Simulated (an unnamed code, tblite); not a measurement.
Cost and result up the ladder for AlMe2(OH) (C₂H₇AlO) (11 atoms). The state is a singlet with charge 0. Geometry: PBE-D4/def2-SVP.

```xyz
11

Al    0.364   -0.052    0.056
C    -0.302   -0.143   -1.789
H    -1.360    0.177   -1.884
H    -0.233   -1.182   -2.179
H     0.309    0.487   -2.471
C    -0.768    0.299    1.622
H    -0.515    1.282    2.076
H    -0.607   -0.461    2.416
H    -1.851    0.315    1.380
O     2.015   -0.292    0.314
H     2.950   -0.431    0.459
```

The unnamed code on 4 threads of Arm Neoverse V1 on a shared host; xTB runs through tblite. Times are rough, summed over both states, and most runs start from the orbitals of an earlier one. PBE0-D4/def2-TZVP serves as the yardstick here, not as an exact answer. The other state is a doublet.

The xTB rows come from tblite.

Raw xTB energies of ions are shifted by several eV.

```tsv
level	functions	wall time	vertical IE (eV)	difference from PBE0-D4/def2-TZVP (eV)
GFN2-xTB	28	-	13.00	3.62
GFN1-xTB	35	-	13.91	4.54
PBE-D4/def2-TZVP	172	3.7 s	9.03	-0.34
PBE0-D4/def2-TZVP (with forces)	172	6.7 s	9.38	0.00
r2SCAN-D4/def2-TZVP	172	8.7 s	9.16	-0.22
```
